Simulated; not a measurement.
Reactions of CH9BSi3, SMILES `[SiH3][Si]1([SiH3])BC1`.

Program: an electronic-structure code. Geometries: PBE0-D4/def2-TZVP. ΔE: electronic, gas phase. CBS: MP2 limit from def2 TZ/QZ plus the TZ coupled-cluster correction, frozen cores. This one scheme is used for every species, atoms too. No spin–orbit coupling; open shells (•) take unrestricted orbitals. Spin–orbit coupling would lower the free atoms: a little for B, C, Si. def2 core potentials past Kr. For As, Sn outer-core shells are correlated without core-valence functions, so the limit isn't a true one: a few kJ/mol of doubt a bond, and 10 to 20 or more in all where bonds break to atoms. Scalar relativity is left out up to krypton. Each species was taken in one conformer, which may not be the lowest.

| reaction | CCSD(T)/CBS(def2) (kJ/mol) |
| --- | --- |
| `[SiH3][Si]1([SiH3])BC1` + `[OH][Sn][O][SiH3]` → `[SiH3][O][Sn][O][SiH3]` + `[SiH3][SiH]1BC1` | -88 |
| `[SiH3][Si]1([SiH3])BC1` + `CC(C)S` → `CC(C)S[SiH3]` + `[SiH3][SiH]1BC1` | -39 |
| `[SiH3][Si]1([SiH3])BC1` → `B[SiH]1C[SiH2][SiH2]1` | ? |
| `[SiH3][Si]1([SiH3])BC1` + H₂ → `[SiH3][SiH]1BC1` + SiH₄ | ? |
| `[SiH3][Si]1([SiH3])BC1` + `CO[AsH2]` → `CO[AsH][SiH3]` + `[SiH3][SiH]1BC1` | 0 |
| `[SiH3][Si]1([SiH3])BC1` + `O[Si](O)(F)Cl` → `O[Si](F)(Cl)O[SiH3]` + `[SiH3][SiH]1BC1` | -87 |
| `[SiH3][Si]1([SiH3])BC1` + `NC(O)(F)F` → `NC(F)(F)O[SiH3]` + `[SiH3][SiH]1BC1` | -68 |
| `[SiH3][Si]1([SiH3])BC1` + `C=CCN` → `C=CCN[SiH3]` + `[SiH3][SiH]1BC1` | -35 |
| `[SiH3][Si]1([SiH3])BC1` + `[CH2]1[NH][AlH]1` → `[SiH3][CH]1[NH][AlH]1` + `[SiH3][SiH]1BC1` | 9 |
| `[SiH3][Si]1([SiH3])BC1` → B• + C• + 9 H• + 3 Si• | ? |

Fill in the missing values. (Estimate.)

Computed: `[SiH3][Si]1([SiH3])BC1` → `B[SiH]1C[SiH2][SiH2]1`: -102.9 kJ/mol; `[SiH3][Si]1([SiH3])BC1` + H₂ → `[SiH3][SiH]1BC1` + SiH₄: -3.8 kJ/mol; `[SiH3][Si]1([SiH3])BC1` → B• + C• + 9 H• + 3 Si•: +4457.1 kJ/mol.

Largest T1 diagnostic: 0.016, for `[OH][Sn][O][SiH3]`.

Wall-clock times of runs on species here (2 to 15 atoms): PBE0-D4/def2-TZVP relaxation (19 runs), 0.15 s to 2.6 min each on 2 to 4 threads, plus one NVIDIA H100 GPU for 4 of the runs; PBE0-D4/def2-TZVP vibrational analysis (13 runs), 0.15 s to 13 min each on 2 to 4 threads, plus one NVIDIA H100 GPU for one of the runs. They ran on various AMD EPYC, Arm Neoverse and Intel Xeon processors (where recorded). Some hosts and some GPUs were shared, and the program was a development build.
